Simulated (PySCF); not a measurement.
Worked example: the barrier

An elementary step of CH₈AlNO, singlet (CH₆AlNO ([CH3][Al]([NH2])[OH]) + H₂ → CH₅AlO ([CH3][AlH][OH]) + NH₃ (still joined by a long Al–N bond); bonds formed: Al1–H6, N2–H5; bonds broken: H5–H6; bonds weakened to dative contacts: Al1–N2). “Start” is the structure reached by relaxing down from the saddle towards the reactants; PBE0-D4/def2-TZVP structures. The saddle:

| atom | x (Å) | y (Å) | z (Å) |
| --- | --- | --- | --- |
| Al1 | -0.0850 | 0.2061 | -0.3337 |
| N2 | 1.5107 | 0.6406 | 0.5827 |
| C3 | -1.0504 | -1.3938 | 0.2106 |
| O4 | 0.0362 | 0.8028 | -1.9275 |
| H5 | 0.4073 | 1.3997 | 0.9247 |
| H6 | -0.5810 | 1.5856 | 0.7534 |
| H7 | 1.9218 | 0.0640 | 1.3029 |
| H8 | 2.2303 | 1.1705 | 0.1090 |
| H9 | -1.1113 | -1.4798 | 1.2998 |
| H10 | -0.5570 | -2.2970 | -0.1628 |
| H11 | -2.0754 | -1.4064 | -0.1719 |
| H12 | -0.6461 | 0.7076 | -2.5873 |

Computed with PySCF 2.14 with density fitting (its default auxiliary sets; JK sets also for MP2 and CCSD(T)) (basis: def2-TZVPP and def2-QZVPP); correlated methods freeze the cores.

Energies in eV:

| quantity | saddle | start |
| --- | --- | --- |
| Hartree–Fock, triple zeta (X = 3) | -11261.97793 | -11263.31532 |
| Hartree–Fock, quadruple zeta (X = 4) | -11262.42719 | -11263.77399 |
| MP2 correlation, X = 3 | -20.77798 | -20.41975 |
| MP2 correlation, X = 4 | -22.24266 | -21.88361 |
| CCSD(T) correlation, X = 3 | -22.54549 | -22.18698 |

Problem. Work out the barrier at the basis limit: extrapolate Hartree–Fock as E(X) = E∞ + A exp(−7.88 √X) and the MP2 correlation as E(X) = E∞ + B X^−2.97 (the exponents that Neese and Valeev fitted for def2-TZVPP and QZVPP), then add CCSD(T) − MP2 in triple zeta.

Solution. Each step is linear, so take the differences first (saddle − start): Hartree–Fock 1.33739 (X = 3) and 1.34680 (X = 4); MP2 correlation -0.35823 and -0.35905; CCSD(T) correlation -0.35851.
Two points give E∞ = E(4) + w [E(4) − E(3)], with w = 1/(exp(7.88 (2 − √3)) − 1) = 0.1377 for Hartree–Fock and w = 1/((4/3)^2.97 − 1) = 0.7407 for the correlation.
Hartree–Fock: 1.34680 + 0.1377 × 0.00941 = 1.3481 eV.
MP2 correlation: -0.35905 + 0.7407 × (-0.00082) = -0.3597 eV.
CCSD(T) − MP2: -0.35851 − (-0.35823) = -0.0003 eV.
Sum: 1.3481 + (-0.3597) + (-0.0003) = 0.9881 eV, or 22.79 kcal/mol. Plain CCSD(T) in triple zeta gives 0.9789 eV, so the larger basis shifts the result by 0.0092 eV.

No T1 diagnostic of these runs exceeds 0.012.

Labels in which every atom is bracketed show which atoms are joined, not bond orders.

For scale, one of the runs: CCSD(T)/def2-TZVPP, 247 basis functions, launched by `OMP_NUM_THREADS=4 python run.py`. The run took 23 min on 4 CPU threads of an Intel Xeon (shared host), with 5 GiB of host memory at its peak.
